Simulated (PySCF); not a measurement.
Someone meant to run MP2/STO-3G (PySCF) on C$_{3}$H$_{6}$Cl (SMILES C[CH]CCl), doublet, at a GFN2-xTB geometry.

PySCF was given this input:
```python
from pyscf import gto, scf, mp

mol = gto.Mole()
mol.atom = '''
C 
C  1 1.476168
C  1 1.425597 2 122.492156
H  1 1.078633 3 118.773334 2 167.702036
H  2 1.095321 1 110.458717 4 -67.746418
Cl 3 1.929652 1 109.408156 4 83.367042
H  2 1.090564 5 106.524793 1 -120.319173
H  2 1.087406 7 109.607815 5 116.647544
H  3 1.085671 1 114.961313 4 -163.561622
H  3 1.084754 9 112.711897 1 -134.874650
'''
mol.basis = 'sto-3g'
mol.spin = 1
mol.verbose = 4
mol.charge = 1
mol.build()

mf = scf.UHF(mol)
mf.kernel()

pt = mp.MP2(mf)
pt.kernel()
print('E(MP2) = %.10f' % pt.e_tot)
```

It wrote (shortened):

```
Traceback (most recent call last):
  File "input.py", line 20, in <module>
  File "site-packages/pyscf/gto/mole.py", line 2604, in build
  File "site-packages/pyscf/gto/mole.py", line 2392, in nelec
RuntimeError: Electron number 40 and spin 1 are not consistent
Note mol.spin = 2S = Nalpha - Nbeta, not 2S+1
```

Task: Diagnose this run.

Result: The charge was typed as 1. The program stops before any SCF cycle: `RuntimeError: Electron number 40 and spin 1 are not consistent`. Mend: charge=0.
```diff
 mol.spin = 1
-mol.charge = 1
 mol.build()
```
The mended run converges to -570.38989 Eh.
